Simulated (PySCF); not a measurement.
Structure problem from calculated spectra and properties.

Elements present: B, Ge, H, O and Si. Monoisotopic mass: 181.9446 u.

| Item | Value |
| --- | --- |
| Valence photoelectron | vertical ionisation energy: 9.36 eV [ΔSCF B3LYP/def2-SVPD] |
| XPS | Si2p3/2 105.6, Si2p3/2 106.1, B1s 197.1, O1s 539.4 (×2), Si1s 1845.3, Si1s 1845.8 eV [ΔSCF SCAN, pcX-2 on the ionised atom, pcseg-1 elsewhere, spin-free X2C, 2p3/2 from a spin–orbit splitting computed afterwards within the 2p shell] |
| 1H NMR | chemical shifts (computed TMS as zero) by class: 3.58 (2 H), 3.54 (3 H), 3.51 (3 H), 3.21 (1 H) ppm [GIAO CAM-B3LYP/pcSseg-1] |
| Dipole | 3.58 D [B3LYP/def2-SVPD] |
| UV, strongest line | among the 10 lowest singlet transitions: S5 at 6.58 eV (188 nm, f = 0.164) [TDDFT B3LYP/def2-SVPD] |
| UV, first state | lowest singlet excitation: 5.89 eV (210 nm, f = 0.016) [TDDFT B3LYP/def2-SVPD] |
| Polarisability | 121.3 au [B3LYP/def2-SVPD] |
| Triplet | lowest triplet excitation (Tamm–Dancoff): 5.35 eV [TDA B3LYP/def2-SVPD] |
| Rotational structure | rotational constants A, B, C: 1.479, 0.917, 0.613 GHz [PBE0-D3(BJ)/def2-SVP] |
| NMR, other nuclei | isotropic shieldings of nuclei other than C and H, by class: 66 (1 B), 192 (2 O), 446 (1 Si), 460 (1 Si), 1651 (1 Ge) ppm [GIAO CAM-B3LYP/pcSseg-1] |

Gas-phase values; electronic properties from PySCF, density fitting. Levels stand in brackets. The structure is a single PBE0-D3(BJ)/def2-SVP conformer in the gas phase; no vibrational or solvent corrections. The calculation (core ionisation apart) is non-relativistic and has no spin–orbit coupling, an omission that weighs most on germanium. NMR classes are plain means over equivalent atoms (diastereotopic ones count apart unless rotation or inversion swaps them), as if these changed places fast.

Problem. Which formula fits the mass and the elements?

Solution. BGeH9O2Si2 (calculated 181.9446). No other formula that holds each of these elements comes within 0.0003 u with a fitting electron parity and a possible valence count.

Problem. What is the compound? Reason from the data.

Solution. Numbering: `[OH:1][B:2]([OH:3])[Si@H:4]([SiH3:5])[GeH3:6]`. Hydrogen classes from least to most shielded: 2 H on 2 boron-bound oxygens, O1/O3 (3.58 ppm), 3 H on an SiH3 silicon, Si5 (3.54 ppm), 3 H on a germanium bonded to Si and 3 H, Ge6 (3.51 ppm), 1 H on an SiH silicon, Si4 (3.21 ppm). The other shieldings belong to: 66 ppm, three-coordinate boron [B2]; 192 ppm, boron-bound oxygen [O1/O3]; 446 ppm, SiH3 silicon [Si5]; 460 ppm, SiH silicon [Si4]; 1651 ppm, germanium bonded to Si and 3 H [Ge6]. The core levels belong to: Si2p3/2 105.6 eV, SiH silicon [Si4]; Si2p3/2 106.1 eV, SiH3 silicon [Si5]; B1s 197.1 eV, three-coordinate boron [B2]; O1s 539.4 eV, boron-bound oxygen [O1/O3]; Si1s 1845.3 eV, SiH silicon [Si4]; Si1s 1845.8 eV, SiH3 silicon [Si5]. One atom of each topological class was ionised and stands for its class. No core level of Ge was computed. S1 is mainly HOMO→LUMO+1 (weight 0.92); the largest Löwdin shares of the orbital it empties are 0.31 on the SiH silicon, 0.25 on the germanium bonded to Si and 3 H, 0.18 on the SiH3 silicon and 0.06 on a Ge–H hydrogen, of the orbital it fills 0.26 on the three-coordinate boron, 0.23 on the SiH silicon, 0.12 on a boron-bound oxygen and 0.11 on the SiH3 silicon. The optimised geometry has point group C1 and is an asymmetric top. Structure: `OB(O)[Si@H]([SiH3])[GeH3]`. Computed isomers that give other values at the same levels: `OB(O)[SiH2][SiH2][GeH3]` (rotational constant A: 2.155 GHz; this holds for the one conformer computed). The assignments are read from this structure; whether some other isomer fits the data as well wasn't checked. The mirror image fits equally. NMR values of atoms bound to Ge lack the spin–orbit term that these neighbours bring.

Shape of the structure used: `[OH:1][B:2]([OH:3])[Si@H:4]([SiH3:5])[GeH3:6]`: O1–B2–Si4–Si5 120°, H–O1–B2–O3 0°, H–O3–B2–O1 1°.

Run times: 5 timed runs behind this (inputs of 15 atoms) took 66 s to 7.1 min of wall time each (median 2.6 min), on one thread of Arm Neoverse N1. For example: CAM-B3LYP/pcSseg-1 NMR shielding, 66 s; PBE0-D3(BJ)/def2-SVP geometry optimisation (2 runs), 2.6 to 3.2 min each; TDDFT B3LYP/def2-SVPD, 7.1 min. Each time covers all that its run computed. The hosts were shared with other jobs.
